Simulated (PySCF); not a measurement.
# [Ra(H2O)]2+ relaxed at several levels

Computed with PySCF 2.14.0, def2-SVP on the ligands, density fitting, scalar-relativistic core potentials, no spin-orbit coupling, vacuum. Each row is relaxed at its own level from the same template. Distances are means of the shortest metal–ligand contacts, charges and spins Mulliken's; removal energies are rigid, with the ligand's formal charge and no counterpoise, so too large; for an anion taken off a cation in vacuum most of it is the attraction of opposite charges, and multiply charged cations can part far more cheaply with an electron moved from ligand to metal.

```
level  basis on the metal  point group  M–H2O (Å)  charge on M (e)  HOMO–LUMO gap (eV)  removal of one H2O (eV)  strongest infrared band, degenerate modes summed (cm⁻¹)  unstable modes (below −25 cm⁻¹)
 BP86   CRENBL with ECP78          C2v      2.679             1.82                6.20                     1.97                                                      527                                0
 TPSS   CRENBL with ECP78          C2v      2.681             1.82                6.37                     1.96                                                        –                        not given
```

Task: What does the calculation give for PBE0, CRENBL with ECP78?

Result: point group: C2v, M–H2O (Å): 2.674, charge on M (e): 1.84, HOMO–LUMO gap (eV): 8.66, removal of one H2O (eV): 1.97, strongest infrared band, degenerate modes summed (cm⁻¹): 554, unstable modes (below −25 cm⁻¹): 0.
```xyz
4

Ra    0.0000    0.0000   -0.1046
O     0.0000    0.0000    2.5689
H     0.7616    0.0000    3.1753
H    -0.7616    0.0000    3.1753
```

One start shape was tried for each, so a minimum needn't be the lowest isomer.

Cost: 11 timed runs behind this (inputs of 4 atoms) needed 0.1 to 17 s of wall time each (median 6.4 s), on 2 threads of Arm Neoverse V1 or Intel Xeon Platinum 8375C (Ice Lake). The hosts were shared with other jobs.
